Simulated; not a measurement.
`FC(F)OC(F)(F)F` + CH₃NH₂ → `CNC(F)(F)F` + `OC(F)F` at 298.15 K and 1 bar (substitution at a C–O bond).

Isolated molecules relaxed with PBE0-D4/def2-TZVP; ΔE leaves out vibrations. CCSD(T)/CBS is the MP2 limit (def2-TZVPP, def2-QZVPP) plus CCSD(T) − MP2 in def2-TZVPP, frozen cores. Each species was taken in one conformer, which may not be the lowest.

```csv
species,CCSD(T)/CBS energy (Eh),H − E (kJ/mol),S (J/(mol·K))
`FC(F)OC(F)(F)F`,-650.83987,133.1,362.0
CH₃NH₂,-95.75281,180.0,240.4
`CNC(F)(F)F`,-432.59519,202.3,324.4
`OC(F)F`,-314.01610,111.3,274.1
```

H − E and S are ideal-gas, rigid-rotor, harmonic terms from PBE0-D4/def2-TZVP, for one conformer and one mirror image of each species. 1 Eh = 2625.50 kJ/mol, R = 8.31446 J/(mol·K).

Question: By hand: ΔE, ΔH, ΔS and ΔG.

Answer: ΔE = (-432.59519) + (-314.01610) − (-650.83987) − (-95.75281) = -0.01861 Eh = -48.9 kJ/mol. Δ(H − E) = 202.3 + 111.3 − 133.1 − 180.0 = 0.5, so ΔH = -48.4 kJ/mol. ΔS = 324.4 + 274.1 − 362.0 − 240.4 = -3.9 J/(mol·K). ΔG = -48.4 − 298.15 × (-3.9)/1000 = -47.2 kJ/mol.

Question: By hand: the equilibrium constant, and the temperature at which ΔG would vanish if ΔH and ΔS stayed fixed.

Answer: log₁₀ K = −ΔG/(RT ln 10) = 8.3. ΔG = 0 at ΔH/ΔS = 12410 K, far beyond where these terms or the molecules hold.

The number of gas molecules stays the same, so ΔS is small and ΔH decides. A doubt of 5 kJ/mol in ΔE shifts log₁₀ K by 0.9 here. Other conformers and mirror images would add mixing entropy, several J/(mol·K) or more a flexible species. Modes under 60 cm⁻¹, often nearly free rotors, make the harmonic entropy too high. These are equilibria of isolated gas molecules and say nothing of rates. Largest T1 diagnostic: 0.012 (customary marks: 0.02 for closed shells, 0.045 for open ones).

Wall times of runs on species here (6 to 10 atoms): PBE0-D4/def2-TZVPP single point (4 runs), 1.1 to 4.1 s each; MP2/def2-QZVPP single point (4 runs), 4.9 to 32 s each; PBE0-D4/def2-TZVP relaxation (4 runs), 4.4 to 65 s each; CCSD(T)/def2-TZVPP single point (4 runs), 7 s to 11 min each; PBE0-D4/def2-TZVP vibrational analysis (4 runs), 25 s to 3.5 min each. They ran on 2 to 4 threads of Arm Neoverse V2 or Intel Xeon Platinum 8259CL (where recorded). Some hosts were shared, so the times are rough. The program was a development build.
